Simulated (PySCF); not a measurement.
Geometry (Å), atoms numbered from 1 in this order:
```xyz
19

N    -3.7637   -0.1447   -1.1637
C    -2.7511   -0.0642   -0.6349
C    -1.4618    0.0451   -0.0206
C    -0.7945    1.3500   -0.4890
Si    0.7848    1.8014    0.4979
Si    2.2556    0.0257    0.2610
C     1.1411   -1.5280    0.5263
F     0.7973   -1.5514    1.8903
Si   -0.5085   -1.5711   -0.4466
H    -1.6202    0.0849    1.0635
H    -1.5199    2.1642   -0.3989
H    -0.5627    1.2703   -1.5539
H     0.3587    2.0577    1.8823
H     1.2714    3.0765   -0.0447
H     3.3525   -0.0692    1.2295
H     2.8329   -0.1598   -1.0786
H     1.6963   -2.4550    0.3623
H    -0.2069   -1.6095   -1.8798
H    -1.3112   -2.7135   -0.0099
```

- coordinates at the GFN2-xTB level
- NMR shieldings at PBE0/pcSseg-1/GIAO
- run in PySCF 2.14
- no solvent model, single conformer, relativity neglected

Shifts are taken against calculated references (same method and geometry level): TMS for ¹³C (186.93 ppm) and ¹H (31.72 ppm) and ²⁹Si (349.16 ppm); NH3 for ¹⁵N (267.73 ppm); ¹⁹F (170.95 ppm) against CFCl3.

```tsv
atoms	nucleus	count	Hirshfeld charge	δ (ppm)
H16	¹H	1	-0.07	4.10
H14	¹H	1	-0.07	4.03
H17	¹H	1	0.04	5.66
Si9	²⁹Si	1	0.35	-35.2
C2	¹³C	1	0.08	126.7
Si5	²⁹Si	1	0.25	?
H18	¹H	1	-0.07	?
H10	¹H	1	0.06	2.11
H19	¹H	1	-0.06	4.64
Si6	²⁹Si	1	0.24	-79.7
H15	¹H	1	-0.07	4.26
H13	¹H	1	-0.07	?
C4	¹³C	1	-0.15	14.0
H12	¹H	1	0.04	1.26
C7	¹³C	1	-0.11	?
C3	¹³C	1	-0.09	6.9
H11	¹H	1	0.05	?
F8	¹⁹F	1	-0.12	?
N1	¹⁵N	1	-0.24	296.9
```

Q: Fill in the missing shifts.

A: 
- C7: 82.0 ppm, sp3 CH bonded to F and 2 Si; the inductive effect lowers its shielding
- H18: 4.23 ppm, hydrogen on a silicon bonded to 2 C, in a 6-membered ring
- H13: 4.23 ppm, hydrogen on a silicon bonded to C, Si, in a 6-membered ring
- H11: 1.94 ppm, hydrogen on an sp3 CH2 bonded to Si
- Si5: -77.3 ppm, silicon bonded to C, Si, 2 H, in a 6-membered ring
- F8: -289.7 ppm, fluorine on an sp3 carbon

Shifts are as computed. Against solution values, carbons near 30 ppm lie about +3 ppm off and those near 130 ppm about +5 ppm. Of 1211 compounds with measured shifts, 218 miss one by over three times the rms of a fit or turn the order of signals round; such compounds aren't used in these exercises. Unscaled 19F shifts against computed CFCl3 carry errors that often reach 10 to 50 ppm. Experimental scales use liquid or dissolved standards, which lie at an offset from isolated NH3 (liquid NH3: subtract about 20 ppm). Unscaled 15N shifts of sp2 nitrogen come out 20 to 40 ppm too high even then.

Cost: the PBE0/pcSseg-1 NMR shielding run behind this (19 atoms in its input) took 61 s of wall time on one thread of Arm Neoverse V1, with a peak memory of 0.99 GiB. The host was shared with other jobs.
